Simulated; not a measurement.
The numbers below are computed, except where a source is named.
Task: Code: a radial shooting solver on a logarithmic mesh with Libxc functionals. Model: scalar-relativistic Kohn-Sham, LDA (Slater exchange, VWN5 correlation), spin-polarised, spherical densities, finite nucleus; open shells are filled with parallel spins first (spin-orbit coupling, left out, can overturn this in heavy ions); Fermi nuclear charge, rms radius of each element as measured or else 0.836 A^(1/3) + 0.57 fm. Response by self-consistent Sternheimer equations with the Hartree and adiabatic LDA kernel, the relativistic mass of each level held fixed and spin-orbit coupling left out. For heavy and open-shell atoms this level of theory can miss by tens of per cent. Rank Rb, Lr, Ho, Lr2+, Kr, Rn+, Pt2+ (NIST ground configurations) by static dipole polarisability, largest first.

Result: Rb 279.5, Lr 169.0, Ho 140.1, Lr2+ 23.02, Rn+ 22.44, Kr 18.06, Pt2+ 9.721 bohr^3.

Timing: 7 timed runs behind this took 1.5 to 7.7 s of wall time each (median 2.8 s), on one thread (processor not recorded).
